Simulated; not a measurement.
`CN[SiH](Cl)Cl` → `N[SiH2]C(Cl)Cl`  (isomerisation)

Gas-phase electronic energies from the program, PBE0-D4/def2-TZVP geometries. CCSD(T)/CBS adds triple-zeta CCSD(T) − MP2 to the extrapolated MP2 energy (def2 sets, frozen cores). DFT in def2-TZVPP. B3LYP here is the variant with VWN-RPA as its local correlation; programs differ in this. Each species was taken in one conformer, which may not be the lowest.

`CN[SiH](Cl)Cl`:

Cartesian coordinates in Å:
```
C -0.613 -0.864 -0.985
N 0.461 -0.039 -0.464
Si 0.307 0.894 0.935
Cl 0.057 -0.201 2.660
Cl 2.020 1.988 1.132
H -0.599 -1.885 -0.588
H -1.577 -0.421 -0.722
H -0.567 -0.913 -2.076
H 1.385 -0.329 -0.744
H -0.873 1.772 0.851
```

`N[SiH2]C(Cl)Cl`:

Cartesian coordinates in Å:
```
N 0.245 -0.358 1.702
Si 0.680 0.254 0.171
C -0.695 0.133 -1.140
Cl -0.071 0.785 -2.670
Cl -1.198 -1.565 -1.308
H 0.075 -1.339 1.848
H -0.233 0.212 2.379
H 0.987 1.698 0.323
H 1.806 -0.517 -0.400
H -1.595 0.698 -0.904
```

CCSD(T)/CBS gives +271.1 kJ/mol.

Q: Another level gave +274.7 kJ/mol. Which?
A. HF/def2-TZVPP
B. PBE-D4/def2-TZVPP
C. r2SCAN-D4/def2-TZVPP
D. B3LYP-D4/def2-TZVPP

A: C. r2SCAN-D4 274.7, PBE-D4 260.3, HF/def2-TZVPP 294.2, B3LYP-D4 270.3 kJ/mol.

Largest T1 diagnostic among the species: 0.010.

From PBE to PBE0 (25 % exact exchange), in def2-TZVPP and without D4, ΔE moves by +11.7 kJ/mol. In def2-TZVPP, CCSD(T) changes the Hartree–Fock value by −23.5 kJ/mol (the triples alone add −4.8 kJ/mol) and MP2 changes it by −17.2 kJ/mol.

CCSD(T)/CBS has its own doubt, a few kJ/mol and more with outer-core shells, so smaller differences from it don't rank the levels.

Wall times of runs on species here (10 atoms): PBE-D4/def2-TZVPP single point (2 runs), 2.2 to 2.9 s each; PBE0-D4/def2-TZVPP single point (2 runs), 2.9 to 3.9 s each; r2SCAN-D4/def2-TZVPP single point (2 runs), 3.4 to 6 s each; PBE0-D4/def2-TZVP relaxation (2 runs), 29 to 61 s each; CCSD(T)/def2-TZVPP single point (2 runs), 1.7 to 2.9 min each; PBE0-D4/def2-TZVP vibrational analysis, 2.3 min. They ran on 4 threads of Arm Neoverse V1 or Intel Xeon Platinum 8488C. The hosts were shared, and the program was a development build.
